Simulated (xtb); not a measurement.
xtb input (GFN-FF):

```bash
xtb mol.xyz --gfnff --opt tight --chrg 0 --uhf 0
```
mol.xyz:
```
17

C     -1.65624099     0.25635094     0.23829498
C     -1.20877389    -1.16841081    -0.19828363
C      0.29731063    -1.05636277    -0.49575805
C      0.76405910     0.13537182     0.34133307
C     -0.38829277     1.12663905     0.17316214
N      2.03897338     0.67755058    -0.12134043
H     -2.05448280     0.23281522     1.25398859
H     -2.44727127     0.65223509    -0.39866142
H     -1.38960236    -1.88420346     0.60528710
H     -1.76323291    -1.52578354    -1.06605464
H      0.47139800    -0.81412684    -1.54746048
H      0.84420066    -1.97485368    -0.27328702
H      0.79618967    -0.17835412     1.39810062
H     -0.37975170     1.92228310     0.92088214
H     -0.28515642     1.59478723    -0.80931578
H      2.30913092     1.48089444     0.43513974
H      2.77739211    -0.01007691    -0.02172696
```

Output:

```
-----------------------------------------------------------
     |                   =====================                   |
     |                           x T B                           |
     |                   =====================                   |
     |                         S. Grimme                         |
     |          Mulliken Center for Theoretical Chemistry        |
     |                    University of Bonn                     |
      -----------------------------------------------------------

   xtb is free software: you can redistribute it and/or modify it under
   the terms of the GNU Lesser General Public License as published by
   the Free Software Foundation, either version 3 of the License, or
   (at your option) any later version.

   xtb is distributed in the hope that it will be useful,
   but WITHOUT ANY WARRANTY; without even the implied warranty of
   MERCHANTABILITY or FITNESS FOR A PARTICULAR PURPOSE.  See the
   GNU Lesser General Public License for more details.

   Cite this work as:
   * C. Bannwarth, E. Caldeweyher, S. Ehlert, A. Hansen, P. Pracht,
     J. Seibert, S. Spicher, S. Grimme, WIREs Comput. Mol. Sci., 2020, 11,
     e01493. DOI: 10.1002/wcms.1493

   for GFN2-xTB:
   * C. Bannwarth, S. Ehlert and S. Grimme., J. Chem. Theory Comput., 2019,
     15, 1652-1671. DOI: 10.1021/acs.jctc.8b01176
   for GFN1-xTB:
   * S. Grimme, C. Bannwarth, P. Shushkov, J. Chem. Theory Comput., 2017,
     13, 1989-2009. DOI: 10.1021/acs.jctc.7b00118
   for GFN0-xTB:
   * P. Pracht, E. Caldeweyher, S. Ehlert, S. Grimme, ChemRxiv, 2019, preprint.
     DOI: 10.26434/chemrxiv.8326202.v1
   for GFN-FF:
   * S. Spicher and S. Grimme, Angew. Chem. Int. Ed., 2020, 59, 15665-15673.
     DOI: 10.1002/anie.202004239

   for ALPB and GBSA implicit solvation:
   * S. Ehlert, M. Stahn, S. Spicher, S. Grimme, J. Chem. Theory Comput.,
     2021, 17, 4250-4261. DOI: 10.1021/acs.jctc.1c00471

   for ddCOSMO and CPCM-X implicit solvation:
   * M. Stahn, S. Ehlert, S. Grimme, J. Phys. Chem. A,
     2023, XX, XXXX-XXXX. DOI: 10.1021/acs.jpca.3c04382

   for DFT-D4:
   * E. Caldeweyher, C. Bannwarth and S. Grimme, J. Chem. Phys., 2017,
     147, 034112. DOI: 10.1063/1.4993215
   * E. Caldeweyher, S. Ehlert, A. Hansen, H. Neugebauer, S. Spicher,
     C. Bannwarth and S. Grimme, J. Chem. Phys., 2019, 150, 154122.
     DOI: 10.1063/1.5090222
   * E. Caldeweyher, J.-M. Mewes, S. Ehlert and S. Grimme, Phys. Chem. Chem. Phys.
     2020, 22, 8499-8512. DOI: 10.1039/D0CP00502A

   for sTDA-xTB:
   * S. Grimme and C. Bannwarth, J. Chem. Phys., 2016, 145, 054103.
     DOI: 10.1063/1.4959605

   in the mass-spec context:
   * V. Asgeirsson, C. Bauer and S. Grimme, Chem. Sci., 2017, 8, 4879.
[...]
H14-C5=1.0968        H15-C5=1.0952        H16-N6=1.0121        H17-N6=1.0126
 C  H  Rav=1.0974 sigma=0.0022  Rmin=1.0952  Rmax=1.1031     9
 C  C  Rav=1.5472 sigma=0.0030  Rmin=1.5451  Rmax=1.5532     5
 N  H  Rav=1.0124 sigma=0.0003  Rmin=1.0121  Rmax=1.0126     2
 N  C  Rav=1.4628 sigma=0.0000  Rmin=1.4628  Rmax=1.4628     1

 selected bond angles (degree)
 --------------------
C5-C1-C2=106.98                H7-C1-C2=110.60                H7-C1-C5=110.49                H8-C1-C2=111.54
H8-C1-C5=111.29                H8-C1-H7=106.00                C3-C2-C1=107.00                H9-C2-C1=110.63
H9-C2-C3=110.55                H10-C2-C1=111.50               H10-C2-C3=111.23               H10-C2-H9=105.99
C4-C3-C2=106.70                H11-C3-C2=110.95               H11-C3-C4=108.55               H12-C3-C2=112.35
H12-C3-C4=111.78               H12-C3-H11=106.51              C5-C4-C3=105.31                N6-C4-C3=111.86
N6-C4-C5=111.87                H13-C4-C3=109.09               H13-C4-C5=109.08               H13-C4-N6=109.52
C4-C5-C1=106.64                H14-C5-C1=112.35               H14-C5-C4=111.79               H15-C5-C1=110.95
H15-C5-C4=108.57               H15-C5-H14=106.53              H16-N6-C4=110.48               H17-N6-C4=110.61
H17-N6-H16=107.63

 selected dihedral angles (degree)
 ---------------------------------
C3-C2-C1-C5=  0.57            C3-C2-C1-H7=240.19            C3-C2-C1-H8=122.48            H9-C2-C1-C5=121.05
H9-C2-C1-H7=  0.68            H9-C2-C1-H8=242.97            H10-C2-C1-C5=238.74           H10-C2-C1-H7=118.36
H10-C2-C1-H8=  0.65           C4-C3-C2-C1= 15.95            C4-C3-C2-H9=255.42            C4-C3-C2-H10=137.95
H11-C3-C2-C1=257.89           H11-C3-C2-H9=137.36           H11-C3-C2-H10= 19.89          H12-C3-C2-C1=138.78
H12-C3-C2-H9= 18.25           H12-C3-C2-H10=260.78          C5-C4-C3-C2=333.72            C5-C4-C3-H11= 93.35
C5-C4-C3-H12=210.54           N6-C4-C3-C2=212.00            N6-C4-C3-H11=331.62           N6-C4-C3-H12= 88.81
H13-C4-C3-C2= 90.68           H13-C4-C3-H11=210.31          H13-C4-C3-H12=327.50          C4-C5-C1-C2=343.12
C4-C5-C1-H7=103.57            C4-C5-C1-H8=221.05            H14-C5-C1-C2=220.32           H14-C5-C1-H7=340.77
H14-C5-C1-H8= 98.25           H15-C5-C1-C2=101.18           H15-C5-C1-H7=221.63           H15-C5-C1-H8=339.11
C1-C5-C4-C3= 26.63            C1-C5-C4-N6=148.35            C1-C5-C4-H13=269.67           H14-C5-C4-C3=149.79
H14-C5-C4-N6=271.51           H14-C5-C4-H13= 32.82          H15-C5-C4-C3=267.02           H15-C5-C4-N6= 28.74
H15-C5-C4-H13=150.05          H16-N6-C4-C3=179.32           H16-N6-C4-C5= 61.45           H16-N6-C4-H13=300.39
H17-N6-C4-C3=298.39           H17-N6-C4-C5=180.52           H17-N6-C4-H13= 59.46
           -------------------------------------------------
          |                Final Singlepoint                |
           -------------------------------------------------
         :::::::::::::::::::::::::::::::::::::::::::::::::::::
         ::                     SUMMARY                     ::
         :::::::::::::::::::::::::::::::::::::::::::::::::::::
         :: total energy              -2.542869810543 Eh    ::
         :: gradient norm              0.000102165351 Eh/a0 ::
         ::.................................................::
         :: bond energy               -2.683007395670 Eh    ::
         :: angle energy               0.003550899932 Eh    ::
         :: torsion energy             0.010042048118 Eh    ::
         :: repulsion energy           0.158318942336 Eh    ::
         :: electrostat energy        -0.022818724941 Eh    ::
         :: dispersion energy         -0.009148896077 Eh    ::
         :: HB energy                  0.000000000000 Eh    ::
         :: XB energy                  0.000000000000 Eh    ::
         :: bonded atm energy          0.000193315760 Eh    ::
         :: external energy            0.000000000000 Eh    ::
         :: add. restraining           0.000000000000 Eh    ::
         :: total charge              -0.000000000000 e     ::
         :::::::::::::::::::::::::::::::::::::::::::::::::::::

           -------------------------------------------------
          |                Property Printout                |
           -------------------------------------------------

molecular dipole:
                 x           y           z       tot (Debye)
 q only:       -0.094      -0.094       0.213       0.637
           -------------------------------------------------
          |                Geometry Summary                 |
           -------------------------------------------------

      molecular mass/u    :       85.1477310
   center of mass at/Å    :        0.0056219       0.0045575      -0.0093861
  moments of inertia/u·Å² :        0.8211469E+02   0.1689585E+03   0.2291592E+03
rotational constants/cm⁻¹ :        0.2052937E+00   0.9977381E-01   0.7356296E-01

 * 12 selected distances

     #   Z          #   Z                                           value/Å
     4   6 C        6   7 N                                       1.4627881 (max)
     1   6 C        7   1 H                                       1.0973435
     1   6 C        8   1 H                                       1.0974977
     2   6 C        9   1 H                                       1.0973481
     2   6 C       10   1 H                                       1.0974834
     3   6 C       11   1 H                                       1.0952434
     3   6 C       12   1 H                                       1.0967917
     4   6 C       13   1 H                                       1.1030884
     5   6 C       14   1 H                                       1.0967997
     5   6 C       15   1 H                                       1.0952122
     6   7 N       16   1 H                                       1.0120999 (min)
     6   7 N       17   1 H                                       1.0126050

 * 3 distinct bonds (by element types)

   Z      Z             #   av. dist./Å        max./Å        min./Å
   1 H    6 C           9     1.0974231     1.1030884     1.0952122
   1 H    7 N           2     1.0123525     1.0126050     1.0120999
   6 C    7 N           1     1.4627881     1.4627881     1.4627881

optimized geometry written to: xtbopt.xyz

           -------------------------------------------------
          | TOTAL ENERGY               -2.542869810543 Eh   |
          | GRADIENT NORM               0.000102165351 Eh/α |
           -------------------------------------------------
########################################################################
[WARNING] Runtime exception occurred
-1- gfnff_setup: Could not read topology file.
########################################################################

------------------------------------------------------------------------
------------------------------------------------------------------------
 total:
 SCF:
Note: The following floating-point exceptions are signalling: IEEE_UNDERFLOW_FLAG IEEE_DENORMAL
normal termination of xtb
 ANC optimizer:
```
